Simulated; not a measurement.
`[NH2][AlH][Br]` + `C=S` → `[NH2][AlH][CH]=S` + HBr  (formal exchange of groups at the Al–Br bond)

Gas-phase electronic energies from the program, PBE0-D4/def2-TZVP geometries. CCSD(T)/CBS is the MP2 limit (def2-TZVPP, def2-QZVPP) plus CCSD(T) − MP2 in def2-TZVPP, frozen cores. This one scheme is used for every species. Functionals use def2-TZVPP. HSE06 is defined as in plane-wave codes. For Br outer-core shells are correlated without core-valence functions, which leaves a few kJ/mol of doubt a bond. Scalar relativity is left out up to krypton. Each species was taken in one conformer, which may not be the lowest.

```json
{"level": "revPBE", "ΔE (kJ/mol)": "155.0"}
{"level": "HSE06", "ΔE (kJ/mol)": "160.2"}
```

Q: What does CCSD(T)/CBS give? (An estimate is asked.)

A: Computed: +158.9 kJ/mol. The listed levels differ from it by -3.9, 1.3 kJ/mol.

Largest T1 diagnostic among the species: 0.016.

From PBE to PBE0 (25 % exact exchange), in def2-TZVPP and without D4, ΔE moves by +7.3 kJ/mol. Leaving LDA and LC-ωPBE aside and taking each functional with its dispersion term where it has one, the values, not all of them listed here, spread over 16.2 kJ/mol, from BLYP-D4 to r2SCAN0-D4. LDA lies −5.5 kJ/mol from PBE without D4.

CCSD(T)/CBS has its own doubt, a few kJ/mol and more with outer-core shells, so smaller differences from it don't rank the levels.

Wall times of runs on species here (2 to 8 atoms): LC-wPBE/def2-TZVPP single point (3 runs), 0.55 to 1.8 s each; PBE0-D4/def2-TZVP vibrational analysis (4 runs), 3.5 to 80 s each. They ran on 2 threads of various AMD EPYC, Arm Neoverse and Intel Xeon processors (where recorded). Some hosts were shared, and the program was a development build.
